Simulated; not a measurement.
Values are calculated unless marked as measured or tabulated.
Problem. All-electron atom: Fr L in [Kr] 4d2. Code: a radial shooting solver on a logarithmic mesh with Libxc functionals. Model: non-relativistic Kohn-Sham, LDA (Slater exchange, Perdew-Wang correlation), spin-unpolarised, spherical densities, point nucleus; relativity is left out, which matters for an element this heavy. Some entries of the table are withheld. Estimate them.

orbital  occ.  eigenvalue (hartree)  <r> (bohr)  <1/r> (bohr^-1)
1s          2             -3374.725     0.01740            86.40
2s          2             -652.9629     0.07290              (1)
2p          6             -633.8118     0.06151            20.49
3s          2             -225.3022      0.1797            8.142
3p          6             -216.3430      0.1704            8.101
3d         10             -199.8705      0.1478            8.026
4s          2                   (2)         (3)              (4)
4p          6                   (5)      0.3468            4.057
4d          2                   (6)      0.3330            3.962

Solution. 
(1) 2s <1/r> (bohr^-1): 20.45
(2) 4s eigenvalue (hartree): -108.0705
(3) 4s <r> (bohr): 0.3516
(4) 4s <1/r> (bohr^-1): 4.104
(5) 4p eigenvalue (hartree): -104.0233
(6) 4d eigenvalue (hartree): -96.84308

Time and hardware: the run behind this took 0.11 s of wall time on one thread (processor not recorded).
